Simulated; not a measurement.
`NC[SiH](N)N` + HCl → `N[SiH](N)Cl` + CH₃NH₂  (ligand exchange at the Si–C bond)

Calculated with an electronic-structure code (gas phase, PBE0-D4/def2-TZVP geometries, no zero-point term in ΔE). CBS: MP2 limit from def2 TZ/QZ plus the TZ coupled-cluster correction, frozen cores. This one scheme is used for every species. DFT in def2-TZVPP. B3LYP here is the variant with VWN-RPA as its local correlation; programs differ in this. HSE06 is defined as in plane-wave codes. Each species was taken in one conformer, which may not be the lowest.

```json
{"level": "LDA (SPW92)", "ΔE (kJ/mol)": "-121.3", "difference from CCSD(T)/CBS": "9.5"}
{"level": "BLYP-D4", "ΔE (kJ/mol)": "-126.2", "difference from CCSD(T)/CBS": "4.6"}
{"level": "r2SCAN-D4", "ΔE (kJ/mol)": "-133.2", "difference from CCSD(T)/CBS": "-2.4"}
{"level": "B97M-V", "ΔE (kJ/mol)": "-135.2", "difference from CCSD(T)/CBS": "-4.4"}
{"level": "r2SCANh-D4", "ΔE (kJ/mol)": "-134.3", "difference from CCSD(T)/CBS": "-3.5"}
{"level": "HSE06-D4", "ΔE (kJ/mol)": "-130.3", "difference from CCSD(T)/CBS": "0.5"}
{"level": "CAM-B3LYP-D4", "ΔE (kJ/mol)": "-131.6", "difference from CCSD(T)/CBS": "-0.8"}
{"level": "ωB97X-V", "ΔE (kJ/mol)": "-131.6", "difference from CCSD(T)/CBS": "-0.8"}
{"level": "B3LYP", "ΔE (kJ/mol)": "-136.8", "difference from CCSD(T)/CBS": "-6.0"}
{"level": "LC-ωPBE", "ΔE (kJ/mol)": "-132.9", "difference from CCSD(T)/CBS": "-2.1"}
{"level": "CCSD/def2-SVP", "ΔE (kJ/mol)": "-128.1", "difference from CCSD(T)/CBS": "2.7"}
{"level": "CCSD/def2-TZVPP", "ΔE (kJ/mol)": "-129.4", "difference from CCSD(T)/CBS": "1.4"}
{"level": "CCSD(T)/def2-TZVPP", "ΔE (kJ/mol)": "-127.0", "difference from CCSD(T)/CBS": "3.8"}
{"level": "HF/def2-QZVPP", "ΔE (kJ/mol)": "-150.8", "difference from CCSD(T)/CBS": "-20.0"}
{"level": "SCS-MP2/def2-QZVPP", "ΔE (kJ/mol)": "-135.7", "difference from CCSD(T)/CBS": "-4.9"}
{"level": "CCSD/CBS(def2)", "ΔE (kJ/mol)": "-133.2", "difference from CCSD(T)/CBS": "-2.4"}
{"level": "CCSD(T)/CBS", "ΔE (kJ/mol)": "-130.8", "difference from CCSD(T)/CBS": "0"}
```

What do rigid-rotor, harmonic-oscillator terms from PBE0-D4/def2-TZVP frequencies (298.15 K, 1 bar) make of the CCSD(T)/CBS value? (Estimate.)

The program gave: ΔZPE = +12.1 kJ/mol, ΔH = -121.4 kJ/mol, ΔS = 16 J/(mol·K), ΔG = -126.0 kJ/mol.

Largest T1 diagnostic among the species: 0.010.

From BLYP to BHLYP (50 % exact exchange), in def2-TZVPP and without D4, ΔE moves by −7.7 kJ/mol. Leaving LDA and LC-ωPBE aside and taking each functional with its dispersion term where it has one, the values, not all of them listed here, spread over 14.5 kJ/mol, from BHLYP-D4 to revPBE-D4. LDA lies +7.8 kJ/mol from PBE without D4. The D4 term adds +6.0 kJ/mol with B3LYP and +3.7 kJ/mol with PBE0; it sums over pairs of atoms, weighted by their polarisabilities, and B3LYP, whose exchange is more repulsive, gets the larger term.

CCSD(T)/CBS has its own doubt, a few kJ/mol and more with outer-core shells, so smaller differences from it don't rank the levels.

Wall-clock times of runs on species here (2 to 14 atoms): CCSD(T)/def2-QZVPP single point, 0.95 s on 2 threads; PBE-D4/def2-TZVPP single point (4 runs), 0.25 to 3.6 s each on 2 to 4 threads; CAM-B3LYP-D4/def2-TZVPP single point (4 runs), 0.25 to 4.7 s each on 2 to 4 threads; r2SCANh-D4/def2-TZVPP single point (4 runs), 0.6 to 7 s each on 2 to 4 threads; B97M-V/def2-TZVPP single point (4 runs), 0.7 to 13 s each on 2 to 4 threads; PBE0-D4/def2-TZVP vibrational analysis (4 runs), 1.5 s to 3.5 min each on 2 to 4 threads. The processor was Arm Neoverse V1 (where recorded). Some hosts were shared, so the times are rough. The program was a development build.
